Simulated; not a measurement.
A nudged elastic band was laid between two geometries of C2H4AlF (8 atoms, charge 0, multiplicity 1).

All numbers below come from RKS B3LYP-D4/def2-SVP.

- movable images: 7
- climbing image: yes
- spring: 5.0 eV/Å²
- optimiser: quadratic models (default)
- start path: IDPP
- force threshold: 0.05 eV/Å
- iteration limit: 60
- end points: relaxed

Image 0:

```xyz
8
Properties=species:S:1:pos:R:3
C 0.621 1.255 -0.083
C -0.203 0.386 0.532
Al -0.439 -1.379 -0.220
F -1.443 -2.488 0.523
H 1.164 0.993 -1.001
H 0.803 2.272 0.289
H -0.706 0.733 1.444
H 0.294 -1.831 -1.540
```

Image 8:

```xyz
8
Properties=species:S:1:pos:R:3
C 0.637 1.247 -0.031
C -0.229 0.382 0.530
Al -0.500 -1.389 -0.203
F 0.401 -1.769 -1.560
H 1.222 0.986 -0.922
H 0.808 2.256 0.366
H -0.771 0.731 1.421
H -1.476 -2.499 0.344
```

What changes between the two ends?

No bond is made or broken. The dihedral C1–C2–Al3–F4 goes from 179 to 0°.

Give the energies along the band, and the barrier.

The forces met the threshold. The highest image is number 4 of 0 to 8, 0.149 eV above the first end and 0.140 eV above the last; the last end lies 0.009 eV above the first. A vibrational analysis at the climbing image gives one clearly imaginary mode, 107i cm⁻¹: a first-order saddle point.

| image | path coordinate (Å) | energy (eV) | dihedral C1–C2–Al3–F4 (°) |
| --- | --- | --- | --- |
| 0 | 0.00 | 0.000 | 179 |
| 1 | 0.61 | 0.023 | 155 |
| 2 | 1.21 | 0.076 | 132 |
| 3 | 1.82 | 0.128 | 110 |
| 4 | 2.42 | 0.149 | 89 |
| 5 | 3.00 | 0.129 | 67 |
| 6 | 3.58 | 0.081 | 45 |
| 7 | 4.16 | 0.031 | 23 |
| 8 | 4.74 | 0.009 | 0 |

What is the geometry of the highest image?


```xyz
8
Properties=species:S:1:pos:R:3
C 0.862 1.048 0.474
C -0.344 0.500 0.244
Al -0.596 -1.220 -0.629
F -0.607 -2.603 0.309
H 1.802 0.553 0.198
H 0.984 2.026 0.956
H -1.212 1.095 0.566
H -0.796 -1.456 -2.175
```

What are the harmonic wavenumbers there?

107i, 166, 210, 447, 502, 615, 703, 864, 987, 998, 1049, 1272, 1429, 1648, 1964, 3089, 3100, 3177 cm⁻¹.

The band took 7 iterations and of the order of 50 core-seconds.

Run time: 49 s on 1 thread of AMD EPYC 9R45 96-Core Processor (Zen 5), on a shared host, peak memory 0.18 GiB.
